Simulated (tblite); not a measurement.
Compound: C8H12NP.
Structure used (GFN2-xTB), in Å, numbered top down from 1:
```
atom  x, y, z in Å
C1     3.3738    0.0298    0.6630
C2     2.4160    0.7768   -0.2618
C3     1.0470    0.1399   -0.2490
C4     0.8073   -1.0829   -1.0879
P5    -0.0886    0.4189   -1.6939
N6    -1.5972    0.1730   -0.8786
C7    -2.1592    1.0361    0.0242
C8    -3.4235    0.6147    0.3084
C9    -3.6618   -0.5406   -0.4704
C10   -2.5327   -0.7753   -1.1963
H11    4.3649    0.4747    0.6239
H12    3.4516   -1.0141    0.3676
H13    3.0185    0.0699    1.6904
H14    2.8087    0.7681   -1.2817
H15    2.3406    1.8192    0.0577
H16    0.5639    0.1485    0.7245
H17    0.2094   -1.8839   -0.6730
H18    1.6276   -1.4224   -1.7073
H19   -1.6004    1.8725    0.3994
H20   -4.1078    1.0702    0.9972
H21   -4.5614   -1.1244   -0.4827
H22   -2.3074   -1.5494   -1.9052
```

Method: GFN2-xTB as coded in tblite; computed harmonic values from a numerical Hessian at the method's own geometry, unscaled. The method is semi-empirical: single wavenumbers can be off by several per cent or more. One conformer, not necessarily the lowest.

Harmonic wavenumbers (cm⁻¹): 41.7, 57.8, 99.4, 105.1, 165.3, 209.3, 254.4, 277.7, 333.8, 430.3, 476.5, 577.2, 577.6, 670.1, 723.3, 762.6, 770.9, 813.7, 818.6, 824.6, 834.3, 839.7, 873.9, 914.4, 944.7, 997.8, 1007.4, 1040.4, 1061.3, 1078.3, 1089.5, 1090.6, 1154.6, 1178.0, 1190.3, 1229.8, 1242.3, 1297.7, 1335.9, 1345.7, 1401.5, 1405.3, 1412.4, 1456.2, 1487.9, 1499.8, 1503.7, 1560.2, 2961.7, 2974.6, 2999.7, 3033.7, 3037.3, 3042.3, 3046.0, 3064.1, 3141.6, 3142.7, 3157.6, 3167.8.

A = 2983, B = 607.5, C = 572.9 MHz; mass 153.071 u (most abundant isotopes); point group C1, symmetry number 1.

Problem. Zero-point energy?

Solution. ½Σν̃ = 39616 cm⁻¹ = 473.92 kJ/mol.

Problem. Give the ideal-gas entropy at 273.15 K and 1 bar in the rigid-rotor, harmonic-oscillator model (classical rotation).

Solution. Translation 169.78, rotation 124.91, vibration 120.04: S = 414.7 J/(mol K).

Problem. And Cp and H(273.15 K) − H(0)?

Solution. Cp = 159.90 J/(mol K), of which vibrations give 126.64 (their classical limit is 60 R = 498.9); H(273.15 K) − H(0) = 26.14 kJ/mol without the zero-point energy, 17.05 from vibrations.

Problem. Which modes carry the vibrational entropy at 273.15 K?

Solution. 41.7 cm⁻¹: 20.93; 57.8 cm⁻¹: 18.23; 99.4 cm⁻¹: 13.79; 105.1 cm⁻¹: 13.34; 165.3 cm⁻¹: 9.72; 209.3 cm⁻¹: 7.91 J/(mol K); the other 54 give 36.12 together.

Problem. Blend soft modes into free rotors: weight 1/[1 + (100 cm⁻¹/ν̃)⁴] for the oscillator and the rest for a rotor with moment μB/(μ + B), μ = h/(8π²ν), B = 10⁻⁴⁴ kg m². What vibrational entropy results?

Solution. 108.66 J/(mol K) in place of 120.04, which changes −T·S at 273.15 K by +3.11 kJ/mol.

Hindered rotation and anharmonicity are outside this model. Other conformers, if any are populated, would add a mixing term that is left out. The structure is chiral; the term R ln 2 for an equal mix with its mirror image is left out.
